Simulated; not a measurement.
Consider the ligand exchange at the Al–C bond: `[CH3][AlH][CH2]S` + `CBN` → `CB[NH][AlH][CH3]` + CH₃SH.

Gas-phase electronic energies from the program, PBE0-D4/def2-TZVP geometries. CCSD(T)/CBS is the MP2 limit (def2-TZVPP, def2-QZVPP) plus CCSD(T) − MP2 in def2-TZVPP, frozen cores. This one scheme is used for every species. Each species was taken in one conformer, which may not be the lowest. Close contacts that the SMILES don't draw, and that count in the energies: S···Al 2.50 Å in `[CH3][AlH][CH2]S`.

```
          level  ΔE (kJ/mol)
    HF/def2-SVP        -82.9
CCSD/def2-TZVPP        -66.9
```

Task: What does CCSD(T)/CBS give? (Best estimate.)

Result: The calculation gave: -62.3 kJ/mol. The listed levels differ from it by -20.6, -4.6 kJ/mol.

Largest T1 diagnostic among the species: 0.011.

In def2-TZVPP, CCSD(T) changes the Hartree–Fock value by +21.1 kJ/mol (the triples alone add +4.0 kJ/mol) and MP2 changes it by +21.3 kJ/mol. From r2SCAN to r2SCAN0 (25 % exact exchange), in def2-TZVPP and without D4, ΔE moves by −3.3 kJ/mol.

CCSD(T)/CBS has its own doubt, a few kJ/mol and more with outer-core shells, so smaller differences from it don't rank the levels.

Wall-clock times of runs on species here (6 to 14 atoms): CCSD(T)/def2-SVP single point (4 runs), 0.2 to 4.4 s each; CCSD(T)/def2-TZVPP single point (4 runs), 1.4 s to 8 min each. They ran on 2 to 4 threads of various Arm Neoverse and Intel Xeon processors (where recorded). Some hosts were shared, so the times are rough. The program was a development build.
